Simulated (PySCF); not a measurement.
Ag$_{2}$ (SMILES [Ag][Ag]), singlet, at a GFN2-xTB geometry (such geometries of metal compounds can be far from the true shape) (core potentials on Ag). Base run: HF/def2-SVP run with PySCF.

Here is a job for PySCF.
```python
from pyscf import gto, scf

mol = gto.Mole()
mol.atom = '''
    Ag   -0.000000   -0.000000   -1.296451
    Ag    0.000000    0.000000    1.296451
'''
mol.basis = 'def2-svp'
mol.ecp = {'Ag': 'def2-svp'}
mol.charge = 0
mol.spin = 0
mol.verbose = 4
mol.build()

mf = scf.RHF(mol)
mf.kernel()
```

Variants of this job, named by their change:

| change | ΔE vs base (eV) | <S^2> | SCF cycles |
|---|---|---|---|
| base | 0.00 | 0.000 | 10 |
| charge = 2; multiplicity = 1 | 18.58 | 0.000 | 9 |
| charge = 1; multiplicity = 2; reference = restricted open-shell | 5.85 | 0.750 | 10 |
| charge = 1; multiplicity = 2 | 5.80 | 0.760 | 11 |
| reference = unrestricted | 0.00 | 0.000 | 11 |
| charge = -1; multiplicity = 2 | -0.19 | 0.916 | 12 |
| charge = 0; multiplicity = 3; reference = restricted open-shell | 1.10 | 2.000 | 9 |
| charge = 0; multiplicity = 3 | 1.05 | 2.006 | 11 |
| charge = 1; multiplicity = 4 | 12.08 | 3.781 | 11 |
| charge = 0; multiplicity = 5 | 7.70 | 6.037 | 14 |
| charge = 1; multiplicity = 4; reference = restricted open-shell | 12.34 | 3.750 | 10 |

Open shells are given as the SCF converged; they aren't shown to be the lowest states, and a large step between rows can be another state.

All states are at the same geometry, so the differences are vertical. Another spin state of an ion may lie lower. Anions depend strongly on diffuse functions, and one that lies above the neutral species isn't bound at this level. A row whose <S^2> is well above S(S+1) is a mixture of spin states.
